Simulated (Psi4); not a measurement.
CH2AlNO3 (SMILES O=C=[N][Al]([OH])[OH]), singlet, geometry from GFN2-xTB (such geometries of metal compounds can be far from the true shape).

The Psi4 input:
```
memory 2 GB

molecule mol {
0 1
  Al    0.785206    0.483208    0.159139
  N    -0.607479   -0.636458    0.029576
  C    -1.655313   -1.106871   -0.284197
  O    -2.658636   -1.617274   -0.549773
  O     0.663956    1.865642   -0.712600
  H     0.952521    2.705161   -1.038983
  O     2.065467    0.083642    1.109008
  H     2.457733   -0.546517    1.695252
}

set basis def2-svp
set reference rhf
set freeze_core true

energy('mp4')
print_variables()
```

Question: What is the computed total energy (MP4/def2-SVP in Psi4 1.11)?

Answer: -560.7715 Eh

Question: What is the computed number of basis functions (MP4/def2-SVP)?

Answer: 98

Question: Estimate the nuclear repulsion energy that MP4/def2-SVP returns for this input.

Answer: 254.4527 Eh

Question: Predict the MP2 correlation energy from MP4/def2-SVP.

Answer: -0.8770 Eh
